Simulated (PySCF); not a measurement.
## 29Si chemical shifts

[PySCF 2.14: GIAO PBE0/pcSseg-1 shieldings; GFN2-xTB structure; gas phase; one conformer; fast rotation and ring inversion assumed for equivalent nuclei; non-relativistic]

Shieldings were converted by a linear fit to measured shifts: 29Si: δ = 279.94 − 0.822σ (rms 8.9 ppm, 72 shifts, 25.8 ppm with the 6 outliers that the fit left out vs TMS, solution or neat liquid). Occasional misses reach two or three times the rms, and more in compound classes unlike the fitted ones.

Give the 29Si shifts of `C=CC[C@H](C#N)O[SiH2][SiH3]`, `C=CC[SiH2][C@@H](C#N)O[SiH3]`, `FC[SiH2][SiH3]`, `C[C@H](N[SiH3])[SiH2]P`, `C=NC1=C(CCO)[SiH2][SiH2]1`, `C=NC([SiH3])([SiH3])CCF`, `CN([SiH3])C[SiH2]P`, `C=CC(=O)[Si@H](F)OC=O`.

Answers


```csv
compound,environment,δ (ppm)
[CH2:1]=[CH:2][CH2:3][C@H:4]([C:5]#[N:6])[O:7][SiH2:8][SiH3:9],"Si8: silicon bonded to O, Si, 2 H",-22.5
[CH2:1]=[CH:2][CH2:3][C@H:4]([C:5]#[N:6])[O:7][SiH2:8][SiH3:9],"Si9: silicon bonded to Si, 3 H",-104.9
[CH2:1]=[CH:2][CH2:3][SiH2:4][C@@H:5]([C:6]#[N:7])[O:8][SiH3:9],"Si9: silicon bonded to O, 3 H",-33.6
[CH2:1]=[CH:2][CH2:3][SiH2:4][C@@H:5]([C:6]#[N:7])[O:8][SiH3:9],"Si4: silicon bonded to 2 C, 2 H",-34.4
[F:1][CH2:2][SiH2:3][SiH3:4],"Si3: silicon bonded to C, Si, 2 H",-71.5
[F:1][CH2:2][SiH2:3][SiH3:4],"Si4: silicon bonded to Si, 3 H",-105.3
[CH3:1][C@H:2]([NH:3][SiH3:4])[SiH2:5][PH2:6],"Si5: silicon bonded to C, P, 2 H",-39.8
[CH3:1][C@H:2]([NH:3][SiH3:4])[SiH2:5][PH2:6],"Si4: silicon bonded to N, 3 H",-54.2
[CH2:1]=[N:2][C:3]1=[C:4]([CH2:5][CH2:6][OH:7])[SiH2:8][SiH2:9]1,"Si9: silicon bonded to C, Si, 2 H, in a 4-membered ring",-43.9
[CH2:1]=[N:2][C:3]1=[C:4]([CH2:5][CH2:6][OH:7])[SiH2:8][SiH2:9]1,"Si8: silicon bonded to C, Si, 2 H, in a 4-membered ring",-71.9
C=NC([SiH3])([SiH3])CCF,"silicon bonded to C, 3 H (×2)",-54.5
[CH3:1][N:2]([SiH3:3])[CH2:4][SiH2:5][PH2:6],"Si3: silicon bonded to N, 3 H",-42.5
[CH3:1][N:2]([SiH3:3])[CH2:4][SiH2:5][PH2:6],"Si5: silicon bonded to C, P, 2 H",-52.0
C=CC(=O)[Si@H](F)OC=O,"silicon bonded to C, F, O, H",-53.3
```

Time and hardware: 8 timed runs behind this (PBE0/pcSseg-1 NMR shielding; inputs of 11 to 20 atoms) needed 7.6 to 99 s of wall time each (median 53 s), on one thread of various Arm Neoverse and Intel Xeon processors (where recorded). Some hosts were shared with other jobs.
